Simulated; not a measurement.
`Cl[SiH]1PS1`. Charge 0, multiplicity 1.

```xyz
6

Cl    1.8171    1.1872   -0.5319
Si    0.1664   -0.0011   -0.6702
P    -0.6599   -0.9990    1.1075
S    -1.6415    0.6897    0.1002
H     0.1602   -0.6492   -1.9924
H     0.1576   -0.2276    1.9867
```

(1) What are the harmonic wavenumbers in cm⁻¹ at PBE0-D4/def2-TZVP (finite differences of forces, unscaled)? (Best estimate.)

(2) Is this a minimum?

(3) Give the ideal-gas thermochemistry at 298.15 K and 1 bar (rigid rotor, harmonic oscillator; point group C1, symmetry number 1).

(4) Rotational constants (cm⁻¹)?

Results:

(1) Computed: 149, 182, 393, 454, 510, 590, 653, 692, 804, 816, 2286, 2356.

(2) Yes, all 12 modes are real.

(3) Zero-point energy 59.1 kJ/mol; H(298) − E = 75.9 kJ/mol; entropy 322.6 J/(mol·K), of which translation 169.4, rotation 115.8, vibration 37.4; G(298) − E = -20.3 kJ/mol.

(4) 0.1672, 0.05665, 0.04792.

Wall-clock times of runs on this molecule (6 atoms): PBE0-D4/def2-TZVP relaxation, 19 s; PBE0-D4/def2-TZVP vibrational analysis, 84 s. They ran on 2 threads of Arm Neoverse V2. The hosts were shared, and the program was a development build.
